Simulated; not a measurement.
Molecule: SF$_{3}$, net charge 1, singlet state. 
Coordinates optimised at B3LYP-D3(BJ)/def2-TZVP:
SMILES: F[S+](F)F
```xyz
4

F      1.3522     0.0269    -0.1577
S     -0.0351    -0.0352     0.4446
F     -0.6573     1.1709    -0.2259
F     -0.6325    -1.1352    -0.4067
```
Charge +1, spin multiplicity 1.

Property: vertical electron affinity (to the doublet state of charge +0; a negative value means that the extra electron is unbound and the number depends on the basis; each state is the SCF solution reached for its spin; the molecule has degenerate orbitals, so one determinant may break the symmetry; for the doublet the Hartree-Fock reference is unstable and T1 is 0.017), in eV. Correlated levels leave the core frozen unless marked. Open shells are spin-unrestricted. Spin-orbit coupling is left out. No relativistic terms. 

```csv
level,program,vertical electron affinity (eV)
SVWN5/def2-TZVPD,unnamed code,6.38
PBE/def2-TZVPD,unnamed code,6.26
r2SCAN/def2-TZVPD,unnamed code,(withheld)
B3LYP/def2-TZVPD,unnamed code,(withheld)
PBE0/def2-TZVPD,unnamed code,6.41
BHLYP/def2-TZVPD,unnamed code,(withheld)
CAM-B3LYP/def2-TZVPD,unnamed code,6.50
wB97M-V/def2-TZVPD,unnamed code,6.18
wB97X-V/def2-TZVPD,unnamed code,(withheld)
wB97X/def2-TZVPD,unnamed code,6.30
B2PLYP/def2-TZVPD,unnamed code,6.26
CCSD/aug-cc-pV(D+d)Z,unnamed code,6.08
```

**Question.** What belongs in the gaps?

**Answer.** 
- r2SCAN/def2-TZVPD, vertical electron affinity (eV): 6.34
- B3LYP/def2-TZVPD, vertical electron affinity (eV): 6.44
- BHLYP/def2-TZVPD, vertical electron affinity (eV): 6.45
- wB97X-V/def2-TZVPD, vertical electron affinity (eV): 6.28
